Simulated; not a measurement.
At5+, configuration [Hg].

Calculated with a radial shooting solver on a logarithmic mesh with Libxc functionals: scalar-relativistic Kohn-Sham, PBE, spin-polarised, spherical densities, point nucleus.

Energy parts (eV):
part                       energy
total                  -622126.96
kinetic                 711281.82
electron-nucleus      -1554985.01
Hartree                 232718.04
exchange-correlation    -11141.81

Orbitals (lengths in bohr, moments of r in powers of bohr; <r^-3> diverges for s and p1/2; r(max) is where P^2 peaks; r(90%) holds 90 % of the orbital's charge):
| orbital | occ. | eigenvalue (eV) | r(90%) | <r^-3> | r(max) |
|---|---|---|---|---|---|
| 1s | 2 | -96000.88 | 0.0281 | - | 0.009291 |
| 2s | 2 | -17449.15 | 0.100 | - | 0.05429 |
| 2p | 6 | -14843.13 | 0.0961 | 34190 | 0.04555 |
| 3s | 2 | -4299.261 | 0.243 | - | 0.1532 |
| 3p | 6 | -3560.204 | 0.252 | 8043 | 0.1542 |
| 3d | 10 | -2842.424 | 0.237 | 952.5 | 0.1257 |
| 4s | 2 | -1054.870 | 0.520 | - | 0.3433 |
| 4p | 6 | -812.9110 | 0.562 | 2020 | 0.3636 |
| 4d | 10 | -543.9585 | 0.603 | 213.7 | 0.3684 |
| 4f | 14 | -249.7370 | 0.657 | 45.02 | 0.3275 |
| 5s | 2 | -241.3395 | 1.12 | - | 0.7356 |
| 5p | 6 | -171.5018 | 1.28 | 411.1 | 0.8192 |
| 5d | 10 | -93.7109 | 1.62 | 31.81 | 0.9617 |
| 6s | 2 | -68.9299 | 2.51 | - | 1.639 |

The highest occupied level is 6s at -68.930 eV. Summed over all electrons, <r^2> = 34.30 bohr^2, which gives a Langevin (diamagnetic) susceptibility term of -27.2 x 10^-6 cm^3/mol. The density falls to 0.001 e/bohr^3 at r = 3.12 bohr. For comparison, the ionisation energy in NIST's Atomic Spectra Database is 72 eV (theoretical). In exact Kohn-Sham theory the highest level is minus the ionisation energy, but local and semilocal functionals leave it too shallow, through self-interaction and a potential that decays too fast; potentials with the right tail come closer.

Beside tabulated values, note that scalar-relativistic runs lack spin-orbit coupling.

Cost: the calculation behind this took 0.4 s of wall time on one thread (processor not recorded).
